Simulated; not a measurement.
Isomers of C3H5CuN2 (singlet), relaxed with PBE-D4/def2-SVP; total energies from the program at ωB97M-V/def2-TZVP.

| isomer | description | energy (Eh) |
| --- | --- | --- |
| A | Cu(IH)H (C3H5CuN2) | -1867.24714 |
| B | Cu(pzH)H (C₃H₅CuN₂) | -1867.24531 |

Problem. Work out the relative energies (1 Eh = 2625.5 kJ/mol) and the Boltzmann populations at 298 K from electronic energies alone (R = 8.314 J/mol/K).

Solution. ΔE: A 0.0, B 4.8 kJ/mol. RT = 2.48 kJ/mol. Factors exp(−ΔE/RT): A 1, B 0.144; sum 1.144. Populations: A 87.4 %, B 12.6 %. Zero-point energy, vibrational entropy and symmetry numbers are left out and can shift these; an error of 4 kJ/mol changes a ratio by a factor of 5.0. Over the other density-functional and correlated levels in def2 sets, the gap between A and B ranges from -4 to 3 kJ/mol.

Two timed runs behind this (wB97M-V/def2-TZVP single point; inputs of 11 atoms) took 13 s of wall time each, on 4 threads of Arm Neoverse V1. The hosts were shared with other jobs. The program was a development build.
